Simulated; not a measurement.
Reaction (formal hydrolysis of the Sn–S bond): `C[O][SnH]([Cl])[S]C` + H₂O → `C[O][SnH]([OH])[Cl]` + CH₃SH

Computed with an electronic-structure code on PBE0-D4/def2-TZVP structures; ΔE is electronic, products minus reactants. CCSD(T)/CBS adds triple-zeta CCSD(T) − MP2 to the extrapolated MP2 energy (def2 sets, frozen cores). This one scheme is used for every species. DFT in def2-TZVPP. def2 core potentials past Kr. For Sn outer-core shells are correlated without core-valence functions, which leaves a few kJ/mol of doubt a bond. One conformer a species, not always the lowest.

`C[O][SnH]([Cl])[S]C`:

```xyz
13

C    -0.604   -2.519   -0.243
O     0.723   -2.083   -0.041
Sn    1.099   -0.228    0.409
Cl   -0.055    0.289    2.375
S     0.164    1.133   -1.306
C    -0.232    2.644   -0.375
H    -0.563   -3.553   -0.593
H    -1.186   -2.492    0.686
H    -1.129   -1.921   -0.997
H     2.763   -0.141    0.726
H    -0.829    2.419    0.507
H     0.668    3.187   -0.092
H    -0.819    3.263   -1.055
```

H₂O:

Z-matrix (Å, degrees):
```
O
H 1 0.960
H 1 0.960 2 105.1
```

`C[O][SnH]([OH])[Cl]`:

Z-matrix (Å, degrees):
```
C
O 1 1.411
H 1 1.093 2 107.7
H 1 1.097 2 112.0 3 118.6
H 1 1.096 2 112.4 3 -119.1
Sn 2 1.945 1 122.2 3 170.4
Cl 6 2.325 2 105.6 1 -40.8
O 6 1.938 2 104.5 1 -157.1
H 6 1.692 2 116.4 1 82.3
H 8 0.961 6 112.7 2 41.2
```

CH₃SH:

Cartesian coordinates in Å:
```
C 0.328 0.364 -0.039
S -1.214 -0.401 0.509
H 1.197 -0.158 0.359
H 0.321 1.379 0.358
H 0.384 0.416 -1.126
H -1.017 -1.599 -0.062
```

```tsv
level	ΔE (kcal/mol)
PBE0	9.3
CCSD(T)/def2-TZVPP	8.8
```

Question: What does CCSD(T)/CBS give? (An estimate is asked.)

Answer: The calculation gave: +10.2 kcal/mol. The listed levels differ from it by -0.9, -1.4 kcal/mol.

Largest T1 diagnostic among the species: 0.013.

In def2-TZVPP, CCSD(T) changes the Hartree–Fock value by +3.2 kcal/mol (the triples alone add +0.6 kcal/mol) and MP2 changes it by +4.7 kcal/mol. The D4 term adds +2.9 kcal/mol with B3LYP and +1.7 kcal/mol with PBE0; it sums over pairs of atoms, weighted by their polarisabilities, and B3LYP, whose exchange is more repulsive, gets the larger term.

B3LYP here is the variant with VWN-RPA as its local correlation; programs differ in this.

CCSD(T)/CBS has its own doubt, a few kJ/mol and more with outer-core shells, so smaller differences from it don't rank the levels.

Wall times of runs on species here (3 to 13 atoms): PBE0-D4/def2-TZVPP single point (4 runs), 0.2 to 7.5 s each on 2 to 4 threads, plus one NVIDIA H100 GPU for one of the runs; PBE0-D4/def2-TZVP vibrational analysis (2 runs), 0.8 to 7.5 s each on 2 to 4 threads; CCSD(T)/def2-TZVPP single point (4 runs), 0.3 to 9 s each on 2 to 4 threads, plus one NVIDIA H100 GPU for 2 of the runs; PBE0-D4/def2-TZVP relaxation (4 runs), 0.8 to 43 s each on 2 to 4 threads, plus one NVIDIA H100 GPU for 2 of the runs. They ran on AMD EPYC 7R13 or Intel Xeon 6975P-C (where recorded). Some hosts and some GPUs were shared, so the times are rough. The program was a development build.
